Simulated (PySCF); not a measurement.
H2ClSi, charge +1, singlet, at a GFN2-xTB geometry (a state made from the parent by changing its charge); B97-1/6-31G** in PySCF.

Here is a job for PySCF.
```python
from pyscf import gto, scf, dft

mol = gto.M(
    atom='''
Si   -0.942696    0.010125   -0.027079
Cl    0.980993   -0.010537    0.028179
H    -1.725989    1.238659   -0.066547
H    -1.753149   -1.201289   -0.033390
''',
    basis='6-31g**',
    charge=1,
    spin=0,
    verbose=5,
)

mf = dft.RKS(mol)
mf.xc = 'b97-1'
mf.kernel()
mf.analyze()
```

Output, abridged:

```
PySCF version 2.14.0

[INPUT] verbose = 5
[INPUT] max_memory = 4000
[INPUT] num. atoms = 4
[INPUT] num. electrons = 32
[INPUT] charge = 1
[INPUT] spin (= nelec alpha-beta = 2S) = 0
[INPUT] symmetry False subgroup None
[INPUT] Mole.unit = angstrom
[INPUT] Symbol           X                Y                Z      unit          X                Y                Z       unit  Magmom
[...]
[INPUT] ---------------- BASIS SET ----------------
[INPUT] l, kappa, [nprim/nctr], expnt,             c_1 c_2 ...
[INPUT] H
[...]
                                2.8253937         0.23472695
                                0.6401217         0.81375733
[...]
[INPUT] Si
[...]
                                2425.58           0.0149288
                                553.867           0.0728478
                                156.34            0.24613
                                50.0683           0.485914
                                17.0178           0.325002
[...]
                                69.8731           -0.0357146
                                22.3363           -0.114985
                                8.15039           0.0935634
                                3.13458           0.603017
                                1.22543           0.418959
[...]
                                0.572922          0.00431572
                                0.222192          1.09818
[...]
                                69.8731           0.0326679
                                22.3363           0.134721
                                8.15039           0.328678
                                3.13458           0.44964
                                1.22543           0.261372
[...]
                                0.572922          0.253539
                                0.222192          0.800669
[...]
[INPUT] Cl
[...]
                                3780.35           0.014034
                                860.474           0.069097
                                242.145           0.237452
                                77.3349           0.483034
                                26.247            0.339856
[...]
                                116.984           -0.030714
                                37.4153           -0.112528
                                13.7834           0.045016
                                5.45215           0.589353
                                2.22588           0.465206
[...]
[...]
converged SCF energy = -750.474613698255
Total Energy =                        -750.474613698255098
[...]
1 Cl 3dyz       -0.00208  -0.00014  -0.01334  -0.00019   0.00028
1 Cl 3dz^2       0.00005   0.00066   0.00031   0.00684  -0.00818
1 Cl 3dxz        0.00096   0.01335  -0.00015  -0.00111   0.00145
1 Cl 3dx2-y2    -0.00157  -0.00038   0.00019  -0.02659   0.03624
2 H 1s          -0.00494  -0.00000   0.00000   0.00237  -0.00041
2 H 2s           0.07796   0.00000  -0.00000  -0.04825  -0.08168
2 H 2px          0.59849  -0.02002   0.01978   0.56263  -0.37592
2 H 2py          0.35363   0.00975  -0.00963   0.39436   0.56831
2 H 2pz          0.01217   0.70060  -0.69252   0.01060  -0.01864
3 H 1s           0.00494   0.00000  -0.00000   0.00237  -0.00041
3 H 2s          -0.07796  -0.00000   0.00000  -0.04825  -0.08168
3 H 2px         -0.59047  -0.02003  -0.01978   0.55372  -0.38848
3 H 2py          0.36640   0.00975   0.00963  -0.40635  -0.56009
3 H 2pz         -0.02197   0.70050   0.69262   0.02147  -0.00331
               #46
0 Si 1s         -0.00000
0 Si 2s         -0.00000
0 Si 3s         -0.00000
0 Si 4s          0.00000
0 Si 2px         0.00001
0 Si 2py         0.00093
0 Si 2pz        -0.00001
0 Si 3px         0.00027
0 Si 3py         0.02458
0 Si 3pz        -0.00033
0 Si 4px        -0.00120
0 Si 4py        -0.10737
0 Si 4pz         0.00146
0 Si 3dxy       -0.30974
0 Si 3dyz       -0.00894
0 Si 3dz^2       0.00021
0 Si 3dxz        0.00411
0 Si 3dx2-y2    -0.00678
1 Cl 1s         -0.00000
1 Cl 2s         -0.00000
1 Cl 3s         -0.00000
1 Cl 4s         -0.00000
1 Cl 2px        -0.00000
1 Cl 2py        -0.00023
1 Cl 2pz         0.00000
1 Cl 3px        -0.00001
1 Cl 3py        -0.00059
1 Cl 3pz         0.00001
1 Cl 4px        -0.00036
1 Cl 4py        -0.03204
1 Cl 4pz         0.00044
1 Cl 3dxy       -0.02106
1 Cl 3dyz       -0.00061
1 Cl 3dz^2       0.00001
1 Cl 3dxz        0.00028
1 Cl 3dx2-y2    -0.00046
2 H 1s          -0.01044
2 H 2s          -0.03957
2 H 2px         -0.35866
2 H 2py          0.56082
2 H 2pz         -0.01805
3 H 1s           0.01044
3 H 2s           0.03957
3 H 2px          0.37106
3 H 2py          0.55298
3 H 2pz          0.00291
 ** Mulliken pop on meta-lowdin orthogonal AOs  **
 ** Mulliken pop  **
 ** Mulliken atomic charges  **
charge of    0Si =      0.94214
charge of    1Cl =      0.03660
charge of    2H =      0.01063
charge of    3H =      0.01063

WARN: System has nonzero charge 1; the dipole moment is origin-dependent.
Location of origin: [0. 0. 0.]

Dipole moment(X, Y, Z, Debye): -3.64559,  0.03915, -0.10472
```
